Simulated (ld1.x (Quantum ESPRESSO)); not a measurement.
**Building the ultrasoft potential for Cu (revPBE, scalar-relativistic).**

- Element: copper
- Generator: ld1.x (Quantum ESPRESSO) 7.5
- Type: ultrasoft
- Functional: revPBE
- Relativity: scalar-relativistic
- Frozen core: [Ne]
- Valence charge: 19
- Reference configuration: 3s2 3p6 3d10 4s1 4p0
- Partial waves: 3s (bound): rcut 0.95, rcutus 1.10 bohr; 4s (bound): rcut 0.95, rcutus 1.10 bohr; 3p (bound): rcut 1.05, rcutus 1.10 bohr; 4p (bound, empty): rcut 1.05, rcutus 1.10 bohr; 3d (bound): rcut 0.55, rcutus 0.65 bohr; 3d channel at 0.05 Ry: rcut 0.55, rcutus 0.65 bohr; 4f channel at 0.1 Ry: rcut 0.85, rcutus 0.95 bohr; 4f channel at 2.25 Ry: rcut 0.85, rcutus 0.95 bohr
- Local potential: all-electron potential smoothed inside 1.00 bohr (lloc = -1)
- Core correction: a·sin(br)/r model core inside 0.40 bohr
- Augmentation charge: built from norm-conserving waves at rcut, not smoothed further

Is a potential produced?

No. ld1.x (Quantum ESPRESSO) 7.5 stopped with "compute_chi: chi too large beyond r_c": the function χ = (ε − T − V_loc)φ does not vanish beyond the cutoff radius.

Time and hardware: the run behind this lasted 0.25 s of wall time on one thread (processor not recorded).
